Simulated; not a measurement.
The numbers below are computed, except where a source is named.
Species: Tc. Configuration: [Kr] 4d5 5s2. Level of theory: Dirac Kohn-Sham, PBE, spin-unpolarised, spherical densities, finite nucleus; open shells fill j = l - 1/2 first; Fermi nuclear charge, rms radius 4.4112 fm (a radial shooting solver on a logarithmic mesh with Libxc functionals).

Spin-orbit splittings of the eigenvalues, e(l+1/2) - e(l-1/2), with zeta = 2 splitting/(2l+1) and mean radii in bohr:

shell,occ.,splitting (eV),zeta (eV),<r> j=l-1/2,<r> j=l+1/2
2p,6,118.3,78.83,0.1271,0.1318
3p,6,19.77,13.18,0.4090,0.4196
3d,10,3.801,1.520,0.3970,0.4005
4p,6,2.944,1.963,1.152,1.183
4d,5,0.2846,0.1138,1.714,1.737

Cost: the run behind this took 0.11 s (wall time) on one thread (processor not recorded).
